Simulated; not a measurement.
**Energy profile**

The step: CH₅ClOSi ([CH3][O][SiH2][Cl]) + H₂ → SiH₃Cl ([SiH3][Cl]) + CH₄O ([CH3][OH]); bonds formed: Si1–H8, O2–H7; bonds broken: Si1–O2, H7–H8 (atoms numbered as in the saddle structure below).

```csv
atom,x (Å),y (Å),z (Å)
Si1,-0.4919,0.6188,1.0429
O2,-0.0345,0.2686,-0.6843
C3,0.2485,-1.0027,-1.2681
H4,-1.3850,-0.5826,1.0623
H5,-1.4187,1.7401,1.3358
Cl6,0.7692,0.0740,2.6001
H7,0.6796,1.0897,-0.3801
H8,0.7018,1.7567,0.5321
H9,1.2415,-1.3438,-0.9701
H10,-0.5019,-1.7116,-0.9189
H11,0.1913,-0.9071,-2.3516
```

Electronic energies by CCSD(T) at an estimated basis limit (MP2 extrapolated from triple and quadruple zeta, plus CCSD(T) − MP2 in triple zeta), on PBE0-D4/def2-TZVP structures; CH₇ClOSi, singlet; no counterpoise correction. Basis: def2-TZVPP and def2-QZVPP; cores frozen in the correlated methods. Extrapolation: Hartree–Fock as exp(−7.88 √X), correlation as X^−2.97.

(1) Give the profile in kJ/mol, counted from the separated reactants. (To be estimated.)

The T1 diagnostic stays at or below 0.012.

Results:

(1) Computed:
```json
{"point": "separated: CH₅ClOSi (linked as [CH3][O][SiH2][Cl]; Si1, O2, C3, H4, H5, Cl6, H9, H10, H11; singlet) + H₂ (H7, H8; singlet)", "kJ/mol": "0.0"}
{"point": "start structure", "kJ/mol": "-3.2"}
{"point": "saddle", "kJ/mol": "226.2"}
{"point": "end structure", "kJ/mol": "67.7"}
{"point": "separated: SiH₃Cl (linked as [SiH3][Cl]; Si1, H4, H5, Cl6, H8; singlet) + CH₄O (linked as [CH3][OH]; O2, C3, H7, H9, H10, H11; singlet)", "kJ/mol": "88.2"}
```

For scale, one of the runs: CCSD(T)/def2-TZVPP, 244 basis functions, launched by `dft run in.yaml --threads 4 --pin off --events-out ev --progress --plain --max-ram 9574MiB`. Hardware: 4 CPU threads of an Intel Xeon, shared host. Wall time 2.6 min; peak host memory 4.7 GiB.
